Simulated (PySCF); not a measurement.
**What settings do to a single point of [Re(OH)6]+**

The sound run of [Re(OH)6]+ (singlet) uses PySCF 2.14.0, RKS TPSS, Re def2-SVP with ECP60, O def2-SVP, H def2-SVP; non-relativistic Hamiltonian with scalar-relativistic core potentials where named; density fitting; no spin-orbit coupling, grid (50, 194), threshold 1e-8 Eh and 55 cycles, at the relaxed geometry:

```xyz
13

Re   -0.1398   -0.1227   -0.1210
O     0.3131   -0.3770    1.7207
H     0.3843    0.4120    2.2995
O    -0.1153   -0.0901   -1.9782
H     0.6304   -0.1083   -2.6174
O     1.7263    0.1833   -0.4175
H     2.3329    0.1547    0.3531
O    -0.2640    1.7417    0.2886
H     0.5555    2.2809    0.2700
O    -1.9870    0.0538   -0.0328
H    -2.5677    0.8461   -0.0101
O    -0.1967   -1.9772   -0.0385
H    -0.1913   -2.5987    0.7223
```

There Re1 has a Mulliken charge of 1.32 e and the dipole about the centre of mass is 2.74 D. Each run below changes one thing and starts from free metal ions and neutral atoms unless it says otherwise; with 55 cycles, smearing, a level shift and second-order steps follow where DIIS fails, and their cycles count. Energy shifts count from the sound run.

```
                                                       change    outcome  cycles  energy shift (eV)  largest force component (eV/Å)  charge on Re1 (e)  dipole about the centre of mass (D)
                                                grid (10, 14)  converged      16             -14.22                            6.94               0.06                                 2.85
start from a density of up to 30 smeared cycles (not counted)  converged      11             0.0000                            0.01               1.32                                 2.74
             charge changed by -3, spin kept, limit 82 cycles    refused       –                  –                               –                  –                                    –
```

Question: How does the run with this change end: threshold 1e-06?

Answer: outcome converged, cycles 11, energy shift (eV) 0.0000, largest force component (eV/Å) 0.01, charge on Re1 (e) 1.32, dipole about the centre of mass (D) 2.75.

Unsound on purpose, so not properties of the compound: grid (10, 14).

Forces carry noise of the integration grid, about 0.01 to 0.03 eV/Å.

No frequency check is given that shows the relaxed geometry to be a minimum.

Cost: 5 of the runs behind this (PySCF; inputs of 13 atoms) took 5.1 s to 3.2 min of wall time each (median 8.7 s), on 4 threads of Arm Neoverse V1. The hosts were shared with other jobs, which can slow a run.
